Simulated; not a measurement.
One group Y is varied and pulled off as a radical: Y-Bi(OH)2. Isolated molecules, 0 K electronic values unless said otherwise. Each species was relaxed from one start; no search for lower structures was made at this level. In the def2 sets, heavy atoms carry core potentials. Strings in code marks are SMILES.

The LUMO from two functionals at the same geometries (PBE0-D3(BJ)/def2-SVP), both: PBE-D3(BJ)/def2-TZVP and B3LYP-D3(BJ)/def2-TZVP. B3LYP has the VWN-RPA correlation part, as in Gaussian.

```csv
species,PBE-D3(BJ)/def2-TZVP (eV)
Y = n-butyl,-1.51
Y = allyl,-1.74
"Y = trifluoromethyl (`[OH][Bi]([OH])[C](F)(F)F` (H–O–Bi–O torsion 59°, O–Bi–O–H torsion -57°))",-2.22
"Y = 2,2,2-trifluoroethyl",-1.96
```

Q: What does B3LYP-D3(BJ)/def2-TZVP give for each?

A: 
- Y = n-butyl: -1.02
- Y = allyl: -1.23
- Y = trifluoromethyl (`[OH][Bi]([OH])[C](F)(F)F` (H–O–Bi–O torsion 59°, O–Bi–O–H torsion -57°)): -1.82
- Y = 2,2,2-trifluoroethyl: -1.50
Over these rows, drawn at random from the members with no instability flagged (it was tested for open shells, ions and some series alone), PBE minus B3LYP-D3(BJ): mean -0.47 eV, from -0.51 eV to -0.40 eV.
